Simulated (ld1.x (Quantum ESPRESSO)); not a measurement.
# Logarithmic derivatives: Hf (Z = 72), ultrasoft

ld1.x (Quantum ESPRESSO) 7.5 input, shortened:

```
&input
   title='Hf', zed=72., rel=2, dft='PBE', iswitch=3,
   config='[Xe] 4f14 5d2 6s1 6p0', rel_dist='average'
 /
 &inputp
   pseudotype=3, tm=.true., lloc=-2, rcloc=1.90,
   nlcc=.false.,
   which_augfun='PSQ', rmatch_augfun=2.00
 /
6
5S  1  0   2.00   0.00  1.95  2.10  0.0
6S  2  0   1.00   0.00  1.95  2.10  0.0
5P  2  1   6.00   0.00  1.75  1.95  0.0
6P  3  1   0.00   0.00  1.75  1.95  0.0
5D  3  2   2.00   0.00  2.30  3.10  0.0
5D  3  2   0.00  -0.20  2.30  3.10  0.0
 &test
   configts(1)='5s2 5p6 5d2 6s1 6p0'
 /
```

Open shells are filled in proportion to 2j + 1 (rel_dist='average').

The phase is arctan(r·u′/u) with u = r·R(r), unwrapped; energies in Ry, scanned from -7 to 5 Ry. A pole is an energy at which the radial function vanishes at the test radius. The pseudo phase is shifted by a multiple of π to meet the all-electron one at the reference energy, and phase errors are pseudo minus all-electron; the curves can meet again beyond the range given. Levels narrower than the energy grid can be missing from the lists of poles. n/a: not evaluated, since a narrow level or a reset projector energy made the automatic matching unsafe.

Question: For each channel, where are the poles, and over which energies does the pseudopotential scatter like the atom?

Answer:

```csv
channel,radius (bohr),reference energy (Ry),"poles, all-electron","poles, pseudo",unbroken range about the reference energy with phases within 0.05 rad,phase error 1 Ry above the reference energy (rad)
s,3.33,-0.81,0.26,0.26,n/a,n/a
p1/2,3.33,-0.50,"-3.52, 1.11","-3.52, 1.11",below 3.1,-0.000
p3/2,3.33,-0.45,"-2.94, 1.44","-2.94, 1.43",below 3.5,-0.000
d3/2,3.33,-0.70,"-0.43, 3.27","-0.43, 2.40",below 0.8,-0.002
d5/2,3.33,-0.66,"-0.36, 3.36","-0.36, 2.86",below 1.0,-0.001
```

Phases in the p3/2 channel:

```
E (Ry)  all-electron  pseudo
 -7.00         1.449   1.449
 -6.48         1.443   1.443
 -5.96         1.437   1.437
 -5.44         1.429   1.429
 -4.92         1.419   1.419
 -4.40         1.407   1.407
 -3.88         1.391   1.391
 -3.36         1.361   1.361
 -2.84        -1.717  -1.717
 -2.32        -1.797  -1.797
 -1.80        -1.853  -1.853
 -1.28        -1.950  -1.951
 -0.76        -2.205  -2.205
 -0.24        -3.345  -3.345
  0.28        -4.362  -4.362
  0.80        -4.595  -4.596
  1.32        -4.696  -4.696
  1.84        -4.762  -4.764
  2.36        -4.825  -4.828
  2.88        -4.907  -4.915
  3.40        -5.071  -5.107
  3.92        -5.740  -6.057
  4.44        -7.269  -7.410
  4.96        -7.609  -7.659
```

Time and hardware: the run behind this needed 2.2 s (wall time) on one thread (processor not recorded).
